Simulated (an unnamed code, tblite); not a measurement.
Spin states of trans-NiH2(CO)2 (C2H2NiO2), formally d⁸, each relaxed with PBE-D4/def2-SVP in the unnamed code. Electronic energies in the gas phase.

The xTB rows come from tblite. LC-ωPBE has ω = 0.4 bohr⁻¹. B3LYP takes the VWN-RPA correlation. HSE06 is defined as in plane-wave codes, on full-range PBE exchange. Correlated methods freeze 9 core orbitals; core or outer-core shells of Ni are correlated, in sets that lack core-valence functions. The name describes the singlet; other states may take another shape.

Singlet geometry (D2h within 0.1 Å):

```tsv
atom	x (Å)	y (Å)	z (Å)
Ni1	-0.006	0.004	0.006
H2	0.931	-0.702	0.957
C3	1.020	1.425	0.052
O4	1.698	2.358	0.079
H5	-0.943	0.710	-0.945
C6	-1.019	-1.426	-0.053
O7	-1.682	-2.369	-0.096
```

Triplet geometry (C2v within 0.1 Å):

Cartesian coordinates in Å:
```
Ni 0.146 -0.255 -0.008
H -0.720 0.345 1.080
C 1.622 0.481 0.693
O 2.437 1.167 1.145
H 0.041 0.841 -1.047
C -1.255 -1.123 -0.711
O -2.272 -1.457 -1.152
```

Run but left out: HF/STO-3G (triplet: ⟨S²⟩ 2.77, where a pure state has 2.00).

Only these spin states were relaxed.

Second-order perturbation terms are unreliable where d shells bring near-degenerate states, and here B2PLYP/def2-TZVP lies more than 0.4 eV from the median of the functionals without such a term.

```
                 level  triplet − singlet (kcal/mol)  lowest of these                                   remarks
              GFN1-xTB                          45.5          singlet                                         –
              GFN2-xTB                          48.3          singlet                                         –
          HF/def2-TZVP                          -2.0          triplet                                         –
 LDA (SPW92)/def2-TZVP                          35.2          singlet                                         –
      PBE-D4/def2-TZVP                          32.0          singlet                                         –
    HSE06-D4/def2-TZVP                          32.3          singlet                                         –
CAM-B3LYP-D4/def2-TZVP                          34.3          singlet                                         –
     LC-ωPBE/def2-TZVP                          34.8          singlet                                         –
      B2PLYP/def2-TZVP                          50.2          singlet  test for broken spin undecided (singlet)
     RPA@PBE/def2-TZVP                          31.1          singlet                                         –
```

Question: Estimate the rows for revPBE-D4/def2-TZVP, BLYP-D4/def2-TZVP, r2SCAN-D4/def2-TZVP, B97M-V/def2-TZVP, r2SCANh-D4/def2-TZVP, B3LYP-D4/def2-TZVP, PBE0-D4/def2-TZVP, r2SCAN0-D4/def2-TZVP, BHLYP-D4/def2-TZVP, ωB97M-V/def2-TZVP.

Answer: 
| level | triplet − singlet (kcal/mol) | lowest of these |
| --- | --- | --- |
| revPBE-D4/def2-TZVP | 31.3 | singlet |
| BLYP-D4/def2-TZVP | 32.0 | singlet |
| r2SCAN-D4/def2-TZVP | 30.0 | singlet |
| B97M-V/def2-TZVP | 30.9 | singlet |
| r2SCANh-D4/def2-TZVP | 30.0 | singlet |
| B3LYP-D4/def2-TZVP | 33.0 | singlet |
| PBE0-D4/def2-TZVP | 32.4 | singlet |
| r2SCAN0-D4/def2-TZVP | 29.2 | singlet |
| BHLYP-D4/def2-TZVP | 28.6 | singlet |
| ωB97M-V/def2-TZVP | 35.4 | singlet |

The xTB methods have no spin-polarisation term.

Question: How do the metal–ligand distances follow the spin state?

Answer: 
```
  state  donor atoms  mean metal–ligand distance (Å)  range (Å)
singlet            4                           1.632  1.51–1.75
triplet            4                           1.653  1.51–1.79
```

⟨S²⟩ at PBE0-D4/def2-TZVP: singlet 0.00 (pure 0.00), triplet 2.01 (pure 2.00).

Time and hardware: timed runs behind this (inputs of 7 atoms), on Intel Xeon Platinum 8375C. For example: PBE-D4/def2-TZVP single point in the unnamed code (2 runs), 3.8 to 5.5 s each on 2 threads; r2SCAN-D4/def2-TZVP single point in the unnamed code (2 runs), 7.5 to 10 s each on 2 threads; CAM-B3LYP-D4/def2-TZVP single point in the unnamed code (2 runs), 4.1 to 14 s each on 2 threads; r2SCAN0-D4/def2-TZVP single point in the unnamed code (2 runs), 7.5 to 18 s each on 2 threads; PBE-D4/def2-SVP relaxation in the unnamed code (2 runs), 9.5 to 78 s each on 2 threads. The hosts were shared, so the times are rough. The unnamed code was a development build.
